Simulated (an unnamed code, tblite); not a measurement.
Removing and adding an electron: Ag(en)Br2 (C2H8AgBr2N2). The state is a doublet with charge 0. Geometry: PBE-D4/def2-SVP. The unnamed code, gas phase; energy differences of separate SCF runs; the oxidised species is a singlet (the triplet lies 0.48 eV higher at PBE0-D4/def2-TZVP); the reduced species is a singlet (the triplet lies 2.86 eV higher at PBE0-D4/def2-TZVP).

```xyz
15

Ag   -0.519    0.596    1.666
N     0.591    1.279   -0.257
C     0.921    0.110   -1.080
C    -0.247   -0.885   -1.087
N    -0.595   -1.271    0.285
H    -0.029    1.946   -0.736
H     1.406    1.812    0.069
H     1.188    0.372   -2.129
H     1.815   -0.377   -0.636
H    -1.138   -0.401   -1.540
H     0.011   -1.752   -1.736
H     0.051   -1.964    0.684
H    -1.544   -1.652    0.391
Br   -1.888   -0.631    3.379
Br   -0.023    2.818    2.728
```

In the def2 sets Ag takes a core potential; there is no spin–orbit coupling. The xTB rows come from tblite. No other spin state of charge 0 was run.

```
              level  −HOMO (eV)  vertical IE (eV)  −LUMO (eV)  vertical EA (eV)  HOMO–LUMO gap (eV)  IE − EA (eV)                                                          remarks
           GFN2-xTB           –             12.52           –              7.04                   –          5.48                                                                –
   PBE-D4/def2-TZVP        4.98              7.53        4.48              1.94                0.50          5.58  HOMO above zero (-1 singlet), restricted, untested (+1 singlet)
revPBE-D4/def2-TZVP        4.91              7.52        4.39              1.92                0.52          5.59  HOMO above zero (-1 singlet), restricted, untested (+1 singlet)
```

(1) Estimate the rows for GFN1-xTB, PBE0-D4/def2-TZVP.

Results:

(1) 
```
            level  −HOMO (eV)  vertical IE (eV)  −LUMO (eV)  vertical EA (eV)  HOMO–LUMO gap (eV)  IE − EA (eV)
         GFN1-xTB           –             11.72           –              5.35                   –          6.37
PBE0-D4/def2-TZVP        6.35              8.04        3.91              2.24                2.44          5.79
```

Relaxing the oxidised species (PBE-D4/def2-SVP) changes its energy by -0.41 eV at PBE-D4/def2-TZVP, so the adiabatic ionisation energy to this nearest minimum is 7.11 eV. At PBE0-D4/def2-TZVP it is 7.47 eV.     A HOMO above zero means that the electron is unbound at that level or that self-interaction error raises the level; the energy of removing that electron tells which. HOMO and LUMO are the levels of the spin that leaves or enters (xTB has no such levels and no spin-polarisation term). Other spin states of the ions may lie lower, which would lower the ionisation energy or raise the affinity. Raw xTB energy differences between charge states are shifted by several eV; the methods need an empirical correction for them. Sets without diffuse functions give affinities that are too small.

Wall-clock times with 15 atoms in the input: revPBE-D4/def2-TZVP single point in the unnamed code (3 runs), 3.4 to 9 s each on 6 threads; PBE-D4/def2-TZVP single point in the unnamed code (4 runs), 3.5 to 11 s each on 6 threads; PBE0-D4/def2-TZVP single point in the unnamed code (3 runs), 7 to 21 s each on 6 threads. They ran on Intel Xeon at 2.7 GHz. Each time covers all that its run computed. The hosts were shared with other jobs. The unnamed code was a development build.
